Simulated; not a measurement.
System: BSiH$_{3}$F, charge 0, doublet. BSiH3F (SMILES F[B][SiH3], doublet).
B3LYP-D3(BJ)/def2-TZVP minimum from the program:
```xyz
6

B     -0.6529     0.1103    -0.7051
F     -1.1077     1.3315    -0.7610
Si     0.7199    -0.6929     0.5602
H      1.3071     0.2185     1.5789
H      1.8043    -1.2341    -0.2930
H      0.0435    -1.8195     1.2458
```
Charge 0, spin multiplicity 2.

Total energies in hartree. Radicals and triplets start from unrestricted determinants; spin-orbit coupling is neglected. Cores are frozen in correlated methods. No relativity. For partners of very few electrons the exact lower level stands in for a higher one.

| species | HF/cc-pV(T+d)Z | CCSD(T)/cc-pV(T+d)Z | HF/cc-pV(Q+d)Z | CCSD(T)/cc-pV(Q+d)Z | CCSD(T)/cc-pV(D+d)Z | CCSDT(Q)/cc-pV(D+d)Z |
|---|---|---|---|---|---|---|
| 1: BSiH3F (SMILES F[B][SiH3], doublet) | -414.84266 | -415.33858 | -414.85636 | -415.38759 | -415.17756 | -415.17937 |
| 2: B (doublet) | -24.53207 | -24.59810 | -24.53297 | -24.60084 | -24.58941 | -24.58977 |
| 3: F (doublet) | -99.40552 | -99.62036 | -99.41377 | -99.65026 | -99.52757 | -99.52776 |
| 4: Si (triplet) | -288.85649 | -288.93344 | -288.85845 | -288.93781 | -288.91643 | -288.91690 |
| 5: H (doublet) | -0.49981 | -0.49981 | -0.49995 | -0.49995 | -0.49928 | -0.49928 |

Q: Work out the atomisation energy (electronic, to ground-state atoms) in kcal/mol: take Hartree-Fock from cc-pV(Q+d)Z, extrapolate the CCSD(T) correlation energy as X^-3 (X = 3, 4), and add CCSDT(Q) - CCSD(T) in cc-pV(D+d)Z. 1 hartree = 627.51 kcal/mol.

A: 
Species 1: correlation (64·(-0.53123) - 27·(-0.49592))/37 = -0.55700; step -0.00181; E1 = -414.85636 + (-0.55700) + (-0.00181) = -415.41517
Species 2: correlation (64·(-0.06787) - 27·(-0.06603))/37 = -0.06921; step -0.00036; E2 = -24.53297 + (-0.06921) + (-0.00036) = -24.60254
Species 3: correlation (64·(-0.23649) - 27·(-0.21484))/37 = -0.25229; step -0.00019; E3 = -99.41377 + (-0.25229) + (-0.00019) = -99.66625
Species 4: correlation (64·(-0.07936) - 27·(-0.07695))/37 = -0.08112; step -0.00047; E4 = -288.85845 + (-0.08112) + (-0.00047) = -288.94004
Species 5: correlation (64·(0.00000) - 27·(0.00000))/37 = 0.00000; step +0.00000; E5 = -0.49995 + (0.00000) + (+0.00000) = -0.49995
-1·E1 +1·E2 +1·E3 +1·E4 +3·E5 = 0.70649 hartree = 443.3 kcal/mol.
